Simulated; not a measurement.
Starting geometry of a relaxation: GaHF, start shape: bent 90.

```xyz
3

Ga     0.0615     0.0000    -0.7858
H      1.1479     0.0000     0.3006
F     -1.2094     0.0000     0.4852
```
Charge 0, spin multiplicity 2.

### Question
Does this structure survive relaxation with frozen-core CCSD(T)/def2-TZVP, unrestricted, and what comes out?

### Answer
After 6 energy evaluations the energy has fallen by 6.87 kcal/mol and the intended bonds are there, in a shape that is bent, 114°. The end point (Cs): minimum.

Final distances Ga1–H2 1.601 Å, Ga1–F3 1.764 Å; angles at Ga1 114°.

At the end point <S²> of the reference = 0.76. Bonds are judged by distance (1.2 times the sum of covalent radii, 1.32 for bridging hydrogen, 1.5 where pieces are held stiffly; atoms across a flat four-ring of two O, N, S or halogen bridges, and doubly bridged s-block atoms, are not joined).
